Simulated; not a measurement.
Species: Zr6O4(OH)4(CH2=CHCO2)12, charge 0, multiplicity 1, gas phase. Level: PBE-D3(BJ)/def2-SVP. The multiplicity was assumed; other spin states weren't computed. def2 core potentials replace the inner electrons of Zr. 1 Ha = 27.2114 eV.

| state (all at the geometry of the parent) | total energy (Ha) |
|---|---|
| parent, N electrons | -4080.74574 |
| N − 1 electrons | -4080.47661 |
| N + 1 electrons | -4080.80091 |

The Kohn–Sham HOMO–LUMO gap of the parent is 3.33 eV, and the atom farthest from the centroid lies 7.9 Å from it.

**Question.** Work out the vertical ionisation energy, the vertical electron affinity and the fundamental gap. Read what the fundamental gap exceeds the Kohn–Sham gap by as a charging energy e²/C, and give C and the radius of a conducting sphere of that capacitance.

**Answer.** IE = E(N − 1) − E(N) = 0.26913 Ha = 7.32 eV. EA = E(N) − E(N + 1) = 0.05517 Ha = 1.50 eV. Both are measured against an electron at rest far away. Fundamental gap IE − EA = 5.82 eV. The basis has no diffuse functions, which tends to lower the affinity relative to a larger basis. PBE itself over-delocalises the hole and the added electron, which tends to make the fundamental gap too small. Charging energy U = 5.82 − 3.33 = 2.49 eV. C = e²/U = 0.1602 aF·eV / 2.49 eV = 0.064 aF. A sphere has C = 4πε₀R, so R = 14.40 eV·Å / U = 5.8 Å, against 7.9 Å to the farthest nucleus. The reading is a model: it holds as far as a semilocal functional adds the electron as a classical charge, and a dielectric around the species lowers U.
